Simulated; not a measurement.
Results at the PBE0-D4/def2-TZVP geometry: HOMO–LUMO gap (PBE0/def2-TZVPP) 5.94 eV; size of the dipole moment (ωB97M-V/def2-TZVPP) 1.71 D; LUMO energy (B3LYP/def2-TZVPP) -1.80 eV.

Each molecule was computed in one conformer, which needn't be the lowest.

Task: Which molecule gave them?
A. `C[CH]1[O][SbH]1`
B. `CSC[SiH3]`
C. `[F][Zn][CH2]S`
D. `Cl[SiH2][S][SbH2]`

Result: D. The others give `[F][Zn][CH2]S`: 5.81, 2.19, -1.33; `C[CH]1[O][SbH]1`: 4.96, 1.98, -1.81; `CSC[SiH3]`: 6.83, 1.83, 0.20.

B3LYP here is the variant with VWN-RPA as its local correlation; programs differ in this.

Wall-clock times of runs on species here: PBE0-D4/def2-TZVP vibrational analysis (4 runs), 78 s to 2.2 min each. They ran on 4 threads of Arm Neoverse V2 (where recorded). Some shared hosts; development build.
